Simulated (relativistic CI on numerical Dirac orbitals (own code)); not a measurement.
**Slater and spin-orbit integrals, Pa LX**

Computed by Dirac-Coulomb-Breit CI, KLI orbitals optimised for each configuration, model QED (radiative potential, 1s self-energy scaled to tabulated hydrogen-like ionisation energies), unscaled Slater integrals (own radial code, finite nucleus).

Slater integrals F^k, G^k are unscaled and averaged over j, outside the closed core [Ar] 3d10; ζ comes from projecting the Hamiltonian with its Breit term on Σ l·s of the shell.

- 4s2.4p2: F^2(4p,4p) = 332210, ζ(4p) = 1.5892e+06 cm⁻¹; <r>(4p) = 0.3022, <r^2>(4p) = 0.1038 (bohr units).
- 4s.4p3: F^2(4p,4p) = 332200, G^1(4s,4p) = 434530, ζ(4p) = 1.5884e+06 cm⁻¹; <r>(4s) = 0.2919, <r^2>(4s) = 0.09611, <r>(4p) = 0.3022, <r^2>(4p) = 0.1038 (bohr units).
- 4s2.4p.4d: ζ(4p) = 1.5907e+06, F^2(4p,4d) = 329060, G^1(4p,4d) = 402130, G^3(4p,4d) = 258940, ζ(4d) = 194520 cm⁻¹; <r>(4p) = 0.3023, <r^2>(4p) = 0.1039, <r>(4d) = 0.2993, <r^2>(4d) = 0.1026 (bohr units).

Averages of the first 10 configurations, taken without configuration mixing, which lowers the lowest level and can move excited configurations by several eV; other configurations of the list can lie among them:

```json
{"Configuration": "4s2.4p2", "Parity": "even", "States": "15", "Average energy above the lowest level (eV)": "393.9"}
{"Configuration": "4s.4p3", "Parity": "odd", "States": "40", "Average energy above the lowest level (eV)": "738.9"}
{"Configuration": "4s2.4p.4d", "Parity": "odd", "States": "60", "Average energy above the lowest level (eV)": "750.9"}
{"Configuration": "4p4", "Parity": "even", "States": "15", "Average energy above the lowest level (eV)": "1098.8"}
{"Configuration": "4s2.4d2", "Parity": "even", "States": "45", "Average energy above the lowest level (eV)": "1112.3"}
{"Configuration": "4s2.4p.4f", "Parity": "even", "States": "84", "Average energy above the lowest level (eV)": "1022.4"}
{"Configuration": "4s.4p2.4d", "Parity": "even", "States": "300", "Average energy above the lowest level (eV)": "1089.4"}
{"Configuration": "4s2.4f2", "Parity": "even", "States": "91", "Average energy above the lowest level (eV)": "1652.8"}
{"Configuration": "4s.4p2.4f", "Parity": "odd", "States": "420", "Average energy above the lowest level (eV)": "1361.2"}
{"Configuration": "4p2.4d2", "Parity": "even", "States": "675", "Average energy above the lowest level (eV)": "1791.3"}
```

Run time: the calculation behind this took 1.8 s of wall time on one thread (processor not recorded).
